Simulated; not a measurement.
Reactions of CH₄ClFSn (`F[CH2][SnH2][Cl]`).

Program: an electronic-structure code. Geometries: PBE0-D4/def2-TZVP. ΔE: electronic, gas phase. CBS: MP2 limit from def2 TZ/QZ plus the TZ coupled-cluster correction, frozen cores. This one scheme is used for every species. Functionals use def2-TZVPP. B3LYP here is the variant with VWN-RPA as its local correlation; programs differ in this. Elements past krypton have def2 core potentials. For Br, I, In, Sn, Ti outer-core shells are correlated without core-valence functions, which leaves a few kJ/mol of doubt a bond. Scalar relativity is left out up to krypton. Each species was taken in one conformer, which may not be the lowest.

| reaction | B3LYP-D4 (kJ/mol) | CCSD/CBS(def2) (kJ/mol) | CCSD(T)/CBS(def2) (kJ/mol) |
| --- | --- | --- | --- |
| `F[CH2][SnH2][Cl]` + `Cl[Si](Cl)(Cl)I` → `[Cl][SnH2][Si](Cl)(Cl)Cl` + `FCI` | 57 | 67 | 66 |
| `F[CH2][SnH2][Cl]` + `O=C=[N][SnH2][F]` → `O=C=[N][SnH2][Cl]` + `F[CH2][SnH2][F]` | 1 | 1 | 1 |
| `F[CH2][SnH2][Cl]` + `CC(Br)Br` → `F[CH2][SnH2][Br]` + `CC(Cl)Br` | -9 | -10 | -9 |
| `F[CH2][SnH2][Cl]` + `[F][Ti]([F])([F])[Br]` → `F[CH2][SnH2][F]` + `[F][Ti]([F])([Cl])[Br]` | 54 | 55 | 50 |
| `F[CH2][SnH2][Cl]` + `C=CBCl` → `C=[CH][SnH2][Cl]` + `FCBCl` | 12 | 6 | 7 |
| `F[CH2][SnH2][Cl]` + `[SiH3]S` → `FCS[SiH3]` + `[Cl][SnH3]` | 9 | 15 | 14 |
| `F[CH2][SnH2][Cl]` + `[BH2][SnH2][SiH3]` → `[BH2][SnH2][CH2]F` + `[SiH3][SnH2][Cl]` | 3 | 3 | 4 |
| `F[CH2][SnH2][Cl]` + HI → `[Cl][SnH2][I]` + fluoromethane | -146 | -152 | -150 |
| `F[CH2][SnH2][Cl]` + `[CH3][In]([SiH3])[Cl]` → `F[CH2][SnH2][SiH3]` + `[CH3][In]([Cl])[Cl]` | -20 | -22 | -23 |

Largest T1 diagnostic: 0.022, for `[F][Ti]([F])([Cl])[Br]`.

Wall-clock times of runs on species here (2 to 11 atoms): PBE0-D4/def2-TZVPP single point (27 runs), 0.35 to 7 s each on 2 to 4 threads, plus one NVIDIA H100 GPU for one of the runs; PBE0-D4/def2-TZVP vibrational analysis (23 runs), 3.6 s to 2.5 min each on 2 to 4 threads. They ran on various AMD EPYC, Arm Neoverse and Intel Xeon processors (where recorded). Some hosts and some GPUs were shared, and the program was a development build.
